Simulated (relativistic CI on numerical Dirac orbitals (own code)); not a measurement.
**Inner-shell lines of In18+**

Calculated at this level of theory: Dirac-Coulomb-Breit CI, KLI orbitals optimised for each configuration, a model potential for QED, valence Slater integrals scaled by 0.85 (own radial code, finite nucleus).

Configurations in the expansion (outside the closed core [Ne] 3s2 3d10): 3p⁶4s²4p, 3p⁵4s²4p4d, 3p⁵4s²4p5s, 3p⁵4s²4p5d, 3p⁶4s4p², 3p⁵4s4p²5s. Levels of other configurations are missing.

The table holds the strongest lines. The upper levels have an inner-shell vacancy. Auger decay, open to those above the ionisation limit, is not computed, and radiative decays to configurations outside the model are missing too. Absolute energies can be off by a few tenths of a per cent, so close lines can change order. LS names give the leading component, which can be well under half, for lower levels too. Brackets number the levels in order of energy.

| E (eV) | Upper | Lower | A (s⁻¹) | gA (s⁻¹) |
| --- | --- | --- | --- | --- |
| 727.44 | 3p⁵4s²4p4d ²D5/2 [29] | 3p⁶4s²4p ²P°3/2 [2] | 9.53e+11 | 5.72e+12 |
| 728.70 | 3p⁵4s²4p4d ²D5/2 [33] | 3p⁶4s²4p ²P°3/2 [2] | 1.54e+12 | 9.23e+12 |
| 729.14 | 3p⁵4s²4p4d ²D3/2 [18] | 3p⁶4s²4p ²P°1/2 [1] | 2.19e+12 | 8.76e+12 |
| 729.51 | 3p⁵4s²4p4d ⁴P5/2 [35] | 3p⁶4s²4p ²P°3/2 [2] | 1.01e+12 | 6.07e+12 |
| 730.59 | 3p⁵4s²4p4d ²D3/2 [20] | 3p⁶4s²4p ²P°1/2 [1] | 2.36e+12 | 9.44e+12 |
| 732.00 | 3p⁵4s²4p4d ²P1/2 [24] | 3p⁶4s²4p ²P°1/2 [1] | 4.27e+12 | 8.55e+12 |
| 732.11 | 3p⁵4s²4p4d ²P3/2 [42] | 3p⁶4s²4p ²P°3/2 [2] | 2.55e+12 | 1.02e+13 |
| 732.72 | 3p⁵4s²4p4d ²S1/2 [43] | 3p⁶4s²4p ²P°3/2 [2] | 3.43e+12 | 6.85e+12 |
| 733.22 | 3p⁵4s²4p4d ²D5/2 [44] | 3p⁶4s²4p ²P°3/2 [2] | 1.09e+12 | 6.54e+12 |
| 734.25 | 3p⁵4s²4p4d ²D3/2 [45] | 3p⁶4s²4p ²P°3/2 [2] | 2.27e+12 | 9.07e+12 |
| 764.35 | 3p⁵4s²4p4d ²D5/2 [59] | 3p⁶4s²4p ²P°3/2 [2] | 9.31e+11 | 5.59e+12 |
| 767.33 | 3p⁵4s²4p4d ²D3/2 [54] | 3p⁶4s²4p ²P°1/2 [1] | 2.53e+12 | 1.01e+13 |
| 770.45 | 3p⁵4s²4p4d ⁴P1/2 [68] | 3p⁶4s²4p ²P°3/2 [2] | 2.68e+12 | 5.35e+12 |
| 770.91 | 3p⁵4s²4p4d ⁴P3/2 [70] | 3p⁶4s²4p ²P°3/2 [2] | 1.60e+12 | 6.39e+12 |
| 771.78 | 3p⁵4s²4p4d ²P1/2 [58] | 3p⁶4s²4p ²P°1/2 [1] | 2.76e+12 | 5.52e+12 |
| 778.01 | 3p⁵4s²4p4d ²D5/2 [75] | 3p⁶4s²4p ²P°3/2 [2] | 8.71e+11 | 5.23e+12 |
| 902.19 | 3p⁵4s²4p5d ²P1/2 [126] | 3p⁶4s²4p ²P°1/2 [1] | 3.17e+12 | 6.35e+12 |
| 902.25 | 3p⁵4s²4p5d ²D3/2 [128] | 3p⁶4s²4p ²P°1/2 [1] | 2.31e+12 | 9.25e+12 |
| 902.26 | 3p⁵4s²4p5d ²D5/2 [160] | 3p⁶4s²4p ²P°3/2 [2] | 1.86e+12 | 1.11e+13 |
| 902.29 | 3p⁵4s²4p5d ²P3/2 [161] | 3p⁶4s²4p ²P°3/2 [2] | 2.87e+12 | 1.15e+13 |

Cost: the calculation behind this took 0.27 s of wall time on one thread (processor not recorded).
